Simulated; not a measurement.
All-electron atom: Ba+ in [Xe] 6s1 (the NIST ground configuration). Method: Dirac Kohn-Sham, PBE, spin-unpolarised, spherical densities, point nucleus; computed with a radial shooting solver on a logarithmic mesh with Libxc functionals.

Normalised radial functions P(r) = r R(r) (large component), r in bohr:

| r | 4d5/2 | 5p1/2 | 5p3/2 |
|---|---|---|---|
| 0.0008933 | 0.0000 | 0.0014 | 0.0003 |
| 0.001211 | 0.0000 | 0.0020 | 0.0006 |
| 0.001654 | 0.0000 | 0.0030 | 0.0010 |
| 0.002242 | 0.0000 | 0.0044 | 0.0018 |
| 0.003038 | 0.0001 | 0.0067 | 0.0032 |
| 0.004117 | 0.0002 | 0.0103 | 0.0057 |
| 0.005625 | 0.0005 | 0.0163 | 0.0100 |
| 0.007623 | 0.0011 | 0.0254 | 0.0171 |
| 0.01033 | 0.0026 | 0.0394 | 0.0287 |
| 0.01411 | 0.0060 | 0.0608 | 0.0475 |
| 0.01913 | 0.0136 | 0.0902 | 0.0744 |
| 0.02592 | 0.0298 | 0.1275 | 0.1105 |
| 0.03513 | 0.0626 | 0.1670 | 0.1515 |
| 0.048 | 0.1265 | 0.1940 | 0.1849 |
| 0.06505 | 0.2334 | 0.1800 | 0.1833 |
| 0.08816 | 0.3901 | 0.0963 | 0.1159 |
| 0.1204 | 0.5745 | -0.0660 | -0.0337 |
| 0.1632 | 0.6872 | -0.2346 | -0.2064 |
| 0.2212 | 0.5888 | -0.2773 | -0.2765 |
| 0.2998 | 0.1689 | -0.0844 | -0.1208 |
| 0.4096 | -0.5109 | 0.2661 | 0.2174 |
| 0.5551 | -1.0844 | 0.4353 | 0.4238 |
| 0.7523 | -1.2216 | 0.1755 | 0.2258 |
| 1.028 | -0.8976 | -0.3871 | -0.3073 |
| 1.393 | -0.4511 | -0.7963 | -0.7459 |
| 1.888 | -0.1493 | -0.8043 | -0.8086 |
| 2.559 | -0.0295 | -0.5121 | -0.5477 |
| 3.495 | -0.0028 | -0.2047 | -0.2350 |
| 4.737 | -0.0001 | -0.0511 | -0.0639 |
| 6.42 | 0.0000 | -0.0067 | -0.0094 |
| 8.771 | 0.0000 | -0.0004 | -0.0006 |
| 11.89 | 0.0000 | 0.0000 | 0.0000 |

4d5/2: eigenvalue -94.229 eV, 1 radial node at r = 0.326 bohr, <r> = 0.805 bohr, 90 % of the charge inside 1.21 bohr. 5p1/2: eigenvalue -25.797 eV, 3 radial nodes at r = 0.107, 0.325, 0.835 bohr, <r> = 1.86 bohr, 90 % of the charge inside 2.71 bohr. 5p3/2: eigenvalue -23.711 eV, 3 radial nodes at r = 0.113, 0.338, 0.868 bohr, <r> = 1.94 bohr, 90 % of the charge inside 2.83 bohr.

Cost: the calculation behind this took 0.15 s on one thread (processor not recorded).
